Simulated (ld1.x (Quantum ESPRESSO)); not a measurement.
# Scattering properties, TM potential for Ru (Z = 44)

- Element: ruthenium
- Generator: ld1.x (Quantum ESPRESSO) 7.5
- Type: norm-conserving Troullier–Martins (Kleinman–Bylander form)
- Functional: BP86
- Relativity: fully relativistic
- Frozen core: [Ar] 3d10 4s2
- Valence charge: 14
- Reference configuration: 4p6 4d7 5s0.75 5p0.25
- Partial waves: 5s (bound): rc 2.75 bohr; 4p (bound): rc 1.45 bohr; 4d (bound): rc 1.80 bohr
- Local potential: all-electron potential smoothed inside 1.70 bohr (lloc = -1)
- Core correction: none

Open shells are filled in proportion to 2j + 1 (rel_dist='average').

Occupied shells without a wave of their own: 5p. They enter only through the test configuration that unscreens the potential.

The phase is arctan(r·u′/u) with u = r·R(r), unwrapped; energies in Ry, scanned from -5 to 5 Ry. A pole is an energy at which the radial function vanishes at the test radius. The pseudo phase is shifted by a multiple of π to meet the all-electron one at the reference energy, and phase errors are pseudo minus all-electron; the curves can meet again beyond the range given. Levels narrower than the energy grid can be missing from the lists of poles. n/a: not evaluated, since a narrow level or a reset projector energy made the automatic matching unsafe.

```json
{"channel": "s", "radius (bohr)": "3.00", "reference energy (Ry)": "-0.35", "poles, all-electron": "1.15", "poles, pseudo": "1.08", "unbroken range about the reference energy with phases within 0.05 rad": "n/a", "phase error 1 Ry above the reference energy (rad)": "n/a"}
{"channel": "p1/2", "radius (bohr)": "3.00", "reference energy (Ry)": "-3.62", "poles, all-electron": "-3.61, 2.05", "poles, pseudo": "-3.61, 1.89", "unbroken range about the reference energy with phases within 0.05 rad": "below -0.1", "phase error 1 Ry above the reference energy (rad)": "-0.000"}
{"channel": "p3/2", "radius (bohr)": "3.00", "reference energy (Ry)": "-3.37", "poles, all-electron": "-3.36, 2.18", "poles, pseudo": "-3.36, 1.83", "unbroken range about the reference energy with phases within 0.05 rad": "below -0.3", "phase error 1 Ry above the reference energy (rad)": "-0.000"}
{"channel": "d3/2", "radius (bohr)": "3.00", "reference energy (Ry)": "-0.44", "poles, all-electron": "-0.25, 4.02", "poles, pseudo": "-0.25, 4.07", "unbroken range about the reference energy with phases within 0.05 rad": "the whole range", "phase error 1 Ry above the reference energy (rad)": "+0.001"}
{"channel": "d5/2", "radius (bohr)": "3.00", "reference energy (Ry)": "-0.41", "poles, all-electron": "-0.22, 4.06", "poles, pseudo": "-0.22, 4.10", "unbroken range about the reference energy with phases within 0.05 rad": "the whole range", "phase error 1 Ry above the reference energy (rad)": "+0.001"}
```

Note: ghost state, extra bound levels that the all-electron valence spectrum of the same l lacks: s at -61.7 eV. A true bound ghost makes a file unfit for plane-wave use.

Phases in the d3/2 channel:

```tsv
E (Ry)	all-electron	pseudo
-5.00	1.422	1.422
-4.74	1.418	1.418
-4.48	1.413	1.413
-4.22	1.409	1.409
-3.96	1.403	1.403
-3.70	1.397	1.397
-3.44	1.391	1.391
-3.18	1.383	1.383
-2.92	1.375	1.375
-2.66	1.365	1.365
-2.40	1.354	1.354
-2.14	1.340	1.340
-1.88	1.322	1.322
-1.62	1.299	1.299
-1.36	1.265	1.265
-1.10	1.209	1.210
-0.84	1.082	1.082
-0.58	0.320	0.320
-0.32	-1.474	-1.474
-0.06	-1.703	-1.703
0.20	-1.801	-1.801
0.46	-1.882	-1.882
0.72	-1.978	-1.976
0.98	-2.119	-2.115
1.24	-2.369	-2.361
1.50	-2.872	-2.853
1.76	-3.601	-3.578
2.02	-4.086	-4.072
2.28	-4.325	-4.316
2.54	-4.455	-4.449
2.80	-4.536	-4.531
3.06	-4.592	-4.587
3.32	-4.633	-4.629
3.58	-4.667	-4.663
3.84	-4.695	-4.691
4.10	-4.719	-4.715
4.36	-4.742	-4.737
4.62	-4.764	-4.759
4.88	-4.787	-4.781
```

The calculation behind this took 4.2 s of wall time on one thread (processor not recorded).
